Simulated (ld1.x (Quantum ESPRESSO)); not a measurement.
## In: TM semilocal pseudisation with PBEsol, scalar-relativistic reference atom.

Input for ld1.x (Quantum ESPRESSO) 7.5:

```
&input
   title='In', zed=49., rel=1, dft='PBESOL', iswitch=3,
   config='[Kr] 4d10 5s1 5p2 5d-2',
   nld=3, rlderiv=2.35, eminld=-3.0, emaxld=5.0, deld=0.02
 /
 &inputp
   pseudotype=1, tm=.true., lloc=1,
   nlcc=.true.,
   file_pseudopw='In.pp', file_wfcaegen='ae.wfc', file_wfcncgen='nc.wfc'
 /
3
5S  1  0   1.00   0.00  2.15  2.15  0.0
5D  3  2  -2.00  -0.05  2.05  2.05  0.0
5P  2  1   2.00   0.00  1.95  1.95  0.0
 &test
   configts(1)='5s1 5p2'
 /
```

Command:

```bash
ld1.x < In.in > In.out
```

Resulting log (shortened: banner, matrices, multipoles, cross overlaps and the repeated all-electron block are left out):

```
Program LD1 v.7.5
     --------------------------- All-electron run ----------------------------

     In
     scalar relativistic calculation

     atomic number is 49.00
     dft =PBESOL   lsd =0 sic =0 latt =0  beta=0.20 tr2=1.0E-14
     Exchange-correlation= PBESOL
                           (   1   4  10   8   0   0   0)
     mesh =1241 r(mesh) = 100.30140 a.u. xmin = -7.00 dx = 0.01250
     1 Ry =  13.60569312 eV, c = 137.03599908

     n l     nl                  e(Ry)          e(Ha)          e(eV)
     1 0     1S 1( 2.00)     -2038.9390     -1019.4695    -27741.1784
     2 0     2S 1( 2.00)      -305.4090      -152.7045     -4155.3017
     2 1     2P 1( 6.00)      -274.1804      -137.0902     -3730.4145
     3 0     3S 1( 2.00)       -58.0346       -29.0173      -789.6010
     3 1     3P 1( 6.00)       -47.8097       -23.9049      -650.4846
     4 0     4S 1( 2.00)        -8.9075        -4.4537      -121.1922
     4 1     4P 1( 6.00)        -5.8582        -2.9291       -79.7044
     3 2     3D 1(10.00)       -31.9242       -15.9621      -434.3515
     4 2     4D 1(10.00)        -1.4856        -0.7428       -20.2122
     5 0     5S 1( 1.00)        -0.6797        -0.3398        -9.2477
     5 1     5P 1( 2.00)        -0.2378        -0.1189        -3.2357

     final scf error:  2.7E-15 reached in  27 iterations

     Etot =  -11757.489661 Ry,   -5878.744830 Ha, -159968.796224 eV

     Ekin =   12254.100752 Ry,    6127.050376 Ha,  166725.534330 eV
     Encl =  -28429.305063 Ry,  -14214.652532 Ha, -386800.400391 eV
     Eh   =    4731.172427 Ry,    2365.586213 Ha,   64370.880151 eV
     Exc  =    -313.457777 Ry,    -156.728888 Ha,   -4264.810315 eV

     normalization and overlap integrals

     s(1S/1S) =  1.000000  <r> =   0.0297  <r2> =    0.0012  r(max) =   0.0192
     s(2S/2S) =  1.000000  <r> =   0.1286  <r2> =    0.0195  r(max) =   0.1090
     s(2P/2P) =  1.000000  <r> =   0.1122  <r2> =    0.0154  r(max) =   0.0870
     s(3S/3S) =  1.000000  <r> =   0.3488  <r2> =    0.1392  r(max) =   0.3153
     s(3P/3P) =  1.000000  <r> =   0.3473  <r2> =    0.1400  r(max) =   0.3075
     s(4S/4S) =  1.000000  <r> =   0.8479  <r2> =    0.8143  r(max) =   0.7658
     s(4P/4P) =  1.000000  <r> =   0.9217  <r2> =    0.9723  r(max) =   0.8152
     s(3D/3D) =  1.000000  <r> =   0.3245  <r2> =    0.1251  r(max) =   0.2581
     s(4D/4D) =  1.000000  <r> =   1.1780  <r2> =    1.6655  r(max) =   0.9354
     s(5S/5S) =  1.000000  <r> =   2.5556  <r2> =    7.4864  r(max) =   2.1344
     s(5P/5P) =  1.000000  <r> =   3.5172  <r2> =   14.5147  r(max) =   2.7751

     ------------------------ End of All-electron run ------------------------

     --------------------- Generating NC pseudopotential ---------------------

      Generating local pot.: lloc=1, matching radius rcloc =   1.9500

      Computing core charge for nlcc:

       r > 2.01 : true rho core
       r < 2.01 : rho core = a sin(br)/r    a=   2.13  b=   1.35

      Integrated core pseudo-charge :   4.12

      Wfc   5S  rcut= 2.134  Using Troullier-Martins method

      Wfc   5D  rcut= 2.030  Using Troullier-Martins method

     ------------------- End of pseudopotential generation -------------------

     Computing logarithmic derivative in   2.34421
     Computing logarithmic derivative in   2.34421
     Computing the partial wave expansion
     R is outside the sphere for l=    0 j= 0.00
       no projector for channel:   1
     R is outside the sphere for l=    2 j= 0.00

     ---------------------- Testing the pseudopotential ----------------------

     In
     scalar relativistic calculation

     atomic number is 49.00   valence charge is  3.00
     dft =PBESOL   lsd =0 sic =0 latt =0  beta=0.20 tr2=1.0E-14
     mesh =1241 r(mesh) = 100.30140 xmin = -7.00 dx = 0.01250

     n l     nl             e AE (Ry)        e PS (Ry)    De AE-PS (Ry)
     1 0     5S   1( 1.00)       -0.67969       -0.67969        0.00000
     2 1     5P   1( 2.00)       -0.23782       -0.23782       -0.00000

     eps = 5.2E-15  iter =  9

     Etot =  -11757.489661 Ry,   -5878.744830 Ha, -159968.796224 eV
     Etotps =    -6.640603 Ry,      -3.320302 Ha,     -90.350011 eV

     Ekin =       1.403520 Ry,       0.701760 Ha,      19.095862 eV
     Encl =      -5.831584 Ry,      -2.915792 Ha,     -79.342741 eV
     Ehrt =       2.557059 Ry,       1.278529 Ha,      34.790555 eV
     Ecxc =      -4.610069 Ry,      -2.305034 Ha,     -62.723182 eV
     (Ecc =      -3.139128 Ry,      -1.569564 Ha,     -42.710013 eV)
     Epseu=      -0.159529 Ry,      -0.079765 Ha,      -2.170505 eV

     ---------------------- End of pseudopotential test ----------------------
```

Generation and configuration tests took about 3.4 s on one core of a shared server CPU.
